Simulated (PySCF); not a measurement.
fluoronium with 1 HF (F2H3), SMILES F.[FH2+] (of its parts, which are bonded in the computed structure), charge +1, multiplicity 1. Atoms are numbered in the order given.

```xyz
5

F      0.1098    -1.1471     0.0000
H     -0.6766    -1.6747     0.0000
H      0.0000     0.0000     0.0000
F     -0.1098     1.1471     0.0000
H      0.6766     1.6747     0.0000
```
Charge +1, spin multiplicity 1.

Coordinates come from a ωB97X-D3(BJ)/def2-TZVP optimisation.

Computed with ωB97X-D3(BJ)/def2-TZVP in PySCF 2.14.0.

Frequencies are harmonic and unscaled.

Q: Estimate the vibrational spectrum. (The exact figures need the calculation; the answer reports its results.)

A: 
```
mode  ν (cm⁻¹)  IR (km/mol)  moving atoms (share of kinetic energy)
----  --------  -----------  --------------------------------------
1          114        522.0                                  H 95 %
2          457        158.7                                  H 97 %
3          585          0.0                                  F 93 %
4          780          0.0                          H 86 %, F 14 %
5          930        145.7                                  H 98 %
6         1380       1113.7                                  H 97 %
7         1714       2630.1                                  H 95 %
8         3777        760.7                                  H 95 %
9         3788          0.0                                  H 95 %
```
